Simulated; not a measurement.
A set of 12 reactions (substitution), with CCSD(T)/CBS values in kJ/mol:

```csv
reaction,ΔE
`CN[SiH2]NC` + `N[BH][GeH3]` → `CN[BH][GeH3]` + `CN[SiH2]N`,-9.5
`C[S][Sn][S]C` + `[SiH3]BN[SiH3]` → `CN([SiH3])B[SiH3]` + `C[S][Sn][SH]`,-3.0
`NCC(F)F` + `CCO` → `CCOC(F)F` + CH₃NH₂,6.0
`C[O][Ga]([CH3])[SH]` + `C[O][SnH2][NH2]` → `C[NH][SnH2][O]C` + `C[O][GaH][SH]`,84.4
`[CH3][Ge]1([NH2])[BH][O]1` + `CB(O)F` → `COB(C)F` + `[NH2][GeH]1[BH][O]1`,101.5
`CC(C)(C)[O][AlH2]` + `FC(F)(F)[SeH]` → `C[Se]C(F)(F)F` + `CC(C)[O][AlH2]`,8.6
`BCOC(F)F` + H–F → `FCOC(F)F` + BH₃,64.1
`BCOC(F)F` + `C[SiH2]O` → `C[SiH2]OC(F)F` + `BCO`,4.9
`C#CSS` + `CC(O)F` → `C#COC(C)F` + `SS`,74.2
`CC1CB1F` + `N[Si](N)(F)F` → `CN[Si](N)(F)F` + `FB1CC1`,41.0
`[GeH3][O]C[TeH]` + HCl → `ClC[TeH]` + `[OH][GeH3]`,-16.3
`OC(F)(Cl)Br` + HBr → `FC(Cl)(Br)Br` + H₂O,30.0
```

Calculated with an electronic-structure code (gas phase, PBE0-D4/def2-TZVP geometries, no zero-point term in ΔE). CBS: MP2 limit from def2 TZ/QZ plus the TZ coupled-cluster correction, frozen cores. This one scheme is used for every species. Functionals use def2-TZVPP. B3LYP here is the variant with VWN-RPA as its local correlation; programs differ in this. Elements past krypton have def2 core potentials. For Br, Ga, Ge, Se, Sn, Te outer-core shells are correlated without core-valence functions, which leaves a few kJ/mol of doubt a bond. Scalar relativity is left out up to krypton. Each species was taken in one conformer, which may not be the lowest. Close contacts that the SMILES don't draw, and that count in the energies: O···B 1.68 Å in `BCO`.

Question: Give the mean, mean absolute and largest difference (level minus CCSD(T)/CBS, kJ/mol) for: PBE-D4, r2SCAN-D4, B3LYP-D4, ωB97X-V, r2SCAN, PBE0, B3LYP, HF/def2-TZVPP, MP2/def2-TZVPP, CCSD/def2-TZVPP, CCSD(T)/def2-TZVPP, HF/def2-QZVPP, SCS-MP2/def2-QZVPP, HF/CBS(def2). (An estimate is asked.)

Answer: the program gave:
```csv
level,mean,mean absolute,largest
PBE-D4,-2.2,4.1,-8.8
r2SCAN-D4,-0.9,4.2,13.6
B3LYP-D4,-2.2,5.7,-10.2
ωB97X-V,-2.8,6.1,15.4
r2SCAN,-1.0,4.2,14.1
PBE0,-1.6,4.3,14.0
B3LYP,-2.8,6.7,-14.3
HF/def2-TZVPP,-2.9,14.2,-34.1
MP2/def2-TZVPP,0.7,2.6,7.4
CCSD/def2-TZVPP,-0.7,4.2,12.5
CCSD(T)/def2-TZVPP,-0.8,3.4,8.8
HF/def2-QZVPP,-3.2,14.4,-33.5
SCS-MP2/def2-QZVPP,-1.1,1.8,-5.6
HF/CBS(def2),-3.2,14.5,-33.4
```

The largest T1 diagnostic in the set is 0.016, for `[NH2][GeH]1[BH][O]1` (customary mark 0.02).

CCSD(T)/CBS is a level of theory with its own doubt, and the functionals carry their triple-zeta basis error, so these figures describe this set and don't rank the functionals.

Wall-clock times of runs on species here (2 to 17 atoms): PBE-D4/def2-TZVPP single point (47 runs), 0.2 to 16 s each on 2 to 4 threads, plus one NVIDIA H100 GPU for 4 of the runs; r2SCAN-D4/def2-TZVPP single point (47 runs), 0.45 to 19 s each on 2 to 4 threads, plus one NVIDIA H100 GPU for 4 of the runs; MP2/def2-QZVPP single point (37 runs), 4.9 to 60 s each on 2 to 4 threads, plus one NVIDIA H100 GPU for 3 of the runs; PBE0-D4/def2-TZVP vibrational analysis (33 runs), 0.8 s to 6.4 min each on 2 to 4 threads, plus one NVIDIA H100 GPU for 2 of the runs. They ran on various AMD EPYC, Arm Neoverse and Intel Xeon processors (where recorded). Some hosts and some GPUs were shared, and the program was a development build.
